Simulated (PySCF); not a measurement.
Gas-phase reaction: GeH₂Cl₂ + 4 C₅H₆ (cyclopentadiene) = GeH₂ + 6 C₃H₄ (allene) + 2 CCl

Method: PySCF energies plus ideal-gas RRHO corrections (1 bar). † marks an energy on the PBE0/def2-TZVP geometry and frequencies; other levels use their own. 6-31G* has spherical d functions here. Open shells (unrestricted): CCl (multiplicity 2, electronic degeneracy 4); the rest are closed-shell singlets. Spin-orbit splitting is ignored; it lowers the true energy and changes the entropy of CCl. B3LYP is the form with VWN-RPA correlation. Ge: all electrons, no relativistic terms. GeH₂: computed as isolated molecules; such fragments, hydroxides, amides, oligomers or adducts are transient or little studied in the gas. The harmonic model lacks anharmonicity and excited electronic states, which grow with temperature; levels with a mode under 35 cm⁻¹ are left out.

ΔH° and ΔS° at 298 K: B3LYP/6-31G* 1822 kJ, 729 J/K; B3LYP/def2-TZVP† 1730 kJ, 731 J/K; BLYP/def2-TZVP† 1592 kJ, 731 J/K; HF/6-31G* 1726 kJ, 732 J/K.

With the heat capacities included, give log10 K (1 bar) at 600, 800, 1000, 1200, 1600 K from B3LYP/6-31G*, B3LYP/def2-TZVP†, BLYP/def2-TZVP†, HF/6-31G*.


```
T (K)  B3LYP/6-31G*  B3LYP/def2-TZVP†  BLYP/def2-TZVP†  HF/6-31G*
-----  ------------  ----------------  ---------------  ---------
600          -120.0            -111.9            -99.9     -111.4
800           -80.2             -74.0            -65.0      -73.6
1000          -56.3             -51.3            -44.1      -50.9
1200          -40.5             -36.3            -30.3      -35.8
1600          -20.8             -17.6            -13.1      -17.1
```
